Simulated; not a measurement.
Values are calculated unless marked as measured or tabulated.
Dynamic dipole polarisability and lines of the actinium ion Ac3+, [Rn]. Code: a radial shooting solver on a logarithmic mesh with Libxc functionals. Model: scalar-relativistic Kohn-Sham, LB94 model potential, spin-unpolarised, spherical densities, finite nucleus; Fermi nuclear charge, rms radius of each element as measured or else 0.836 A^(1/3) + 0.57 fm. Time-dependent linear response with the Hartree and adiabatic LDA kernel, continuum included through the Sternheimer equations, no spin-orbit coupling, so fine structure and intercombination lines are absent. Lines are the poles of the dipole polarisability below minus the highest occupied eigenvalue, found on a grid refined at the orbital gaps; the lowest seven at most are given, and weak or close lines can be missed. The first line takes the name of the lowest orbital gap if no other gap lies below it; otherwise a line is named after a gap within 0.6 % of it, if that gap stands alone.

| photon energy (eV) | alpha (bohr^3) |
|---|---|
| 0 | 10.04 |
| 2.348 | 10.12 |
| 5.479 | 10.51 |
| 8.610 | 11.32 |
| 11.741 | 12.76 |
| 14.872 | 15.44 |
| 18.003 | 21.37 |
| 21.133 | -59.90 |

Lines (eV, oscillator strength): 21.073 (58.84 nm, 6p-7s), f = 0.321; 24.133 (51.38 nm, unassigned), f = 6.02; 33.613 (36.89 nm, unassigned), f = 0.152; 34.470 (35.97 nm, unassigned), f = 0.697; 38.807 (31.95 nm, unassigned), f = 0.0670. Higher lines, where found, are left out when the end of the mesh affects them. Those listed give 87 % of the static polarisability (sum of f/w^2). Orbital energy gaps for comparison: 6p-6d 20.399 eV; 6p-7s 20.979 eV; 6p-8s 33.575 eV; 6p-7d 33.791 eV; 6p-9s 38.788 eV. At laser wavelengths: 1550 nm 10.05, 1064 nm 10.06, 780 nm 10.07, 532 nm 10.12, 355 nm 10.22, 266 nm 10.38, 193 nm 10.71 bohr^3.

Run time: the run behind this needed 13 s (wall time) on one thread (processor not recorded).
